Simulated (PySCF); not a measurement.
NMR parameters of (Et2Ga-mu-SeMe)2

(Et2Ga-mu-SeMe)2, C10H26Ga2Se2, point group C1.

Cartesian coordinates in Å; atom numbers follow the order of the lines, from 1:
```xyz
40

Ga    0.7104   -0.4580    1.4576
C    -0.0794   -2.1630    2.1093
C    -0.1845   -3.2800    1.0769
C     2.3486    0.3999    2.1789
C     3.5519   -0.5354    2.0896
Se    1.0519   -0.7191   -1.0398
C     2.1568    0.8668   -1.3357
Ga   -1.2185    0.4066   -1.0832
C    -1.0725    1.9397   -2.3367
C    -0.9452    1.4729   -3.7844
C    -2.6098   -1.0119   -1.1632
C    -3.4088   -1.2449    0.1140
Se   -1.1690    1.2333    1.3135
C    -0.1949    2.9219    1.1233
H    -1.0678   -1.9435    2.5468
H     0.5533   -2.4857    2.9548
H     0.7957   -3.5293    0.6403
H    -0.8433   -3.0029    0.2379
H    -0.5939   -4.2090    1.5088
H     2.1468    0.6740    3.2290
H     2.5613    1.3454    1.6535
H     4.4696   -0.0830    2.5021
H     3.7720   -0.8209    1.0472
H     3.3812   -1.4747    2.6409
H     3.1782    0.6485   -1.0002
H     1.7629    1.7269   -0.7824
H     2.1601    1.0918   -2.4096
H    -0.2193    2.5831   -2.0657
H    -1.9761    2.5607   -2.2065
H    -0.0430    0.8569   -3.9367
H    -1.8034    0.8529   -4.0910
H    -0.8867    2.3145   -4.4952
H    -3.2870   -0.7226   -1.9862
H    -2.1267   -1.9468   -1.4944
H    -4.1895   -2.0129   -0.0189
H    -2.7674   -1.5837    0.9432
H    -3.9117   -0.3269    0.4576
H    -0.3445    3.3277    0.1157
H     0.8730    2.7714    1.3190
H    -0.6033    3.6223    1.8629
```

GIAO calculations in PySCF 2.14 on the PBE0-D3(BJ)/def2-SVP structure: isolated species, non-relativistic, equivalent atoms averaged; basis pcSseg-1 (pcSseg-2 on Ga).

(1) Give the isotropic shieldings (ppm) with PBE0.

(2) And the chemical shifts, against references computed in the same way?

Results:

(1) 
```csv
atoms,environment,PBE0
Se6/Se13,"selenium bonded to C, 2 Ga",2030
Ga1/Ga8,"Ga bonded to 2 C, 2 Se",1388
C3/C5/C10/C12,"carbon bonded to C, 3 H",172.5
C7/C14,"carbon bonded to Se, 3 H",176.2
C2/C4/C9/C11,"carbon bonded to C, Ga, 2 H",179.3
H25/H26/H27/H38/H39/H40,hydrogen on a carbon bonded to Se,29.36
H17/H18/H19/H22/H23/H24/H30/H31/H32/H35/H36/H37,hydrogen on a carbon bonded to C,30.11
H15/H16/H20/H21/H28/H29/H33/H34,"hydrogen on a carbon bonded to C, Ga",30.64
HOMO–LUMO gap (eV),–,6.52
```

(2) 
```
                                          atoms  nucleus, reference  PBE0
                                       Se6/Se13         ⁷⁷Se, Me2Se  -260
                                        Ga1/Ga8  ⁷¹Ga, [Ga(H2O)6]3+   429
                                  C3/C5/C10/C12            ¹³C, TMS  11.9
                                         C7/C14            ¹³C, TMS   8.2
                                   C2/C4/C9/C11            ¹³C, TMS   5.1
                        H25/H26/H27/H38/H39/H40             ¹H, TMS  1.91
H17/H18/H19/H22/H23/H24/H30/H31/H32/H35/H36/H37             ¹H, TMS  1.16
                H15/H16/H20/H21/H28/H29/H33/H34             ¹H, TMS  0.63
```

Relativistic effects, spin–orbit coupling among them, are left out; they matter for Ga, Se and for the light atoms bonded to it. The averaged Se atoms aren't alike in the static structure (σ from 2017 to 2042 ppm); the average presumes fast exchange among these sites.

Run time: the PBE0/pcSseg-1 Ga:pcSseg-2 NMR shielding run behind this (40 atoms in its input) took 4.1 min of wall time on 2 threads of AMD EPYC 9R45, with a peak memory of 5.8 GiB. The host was shared, so the time is rough.
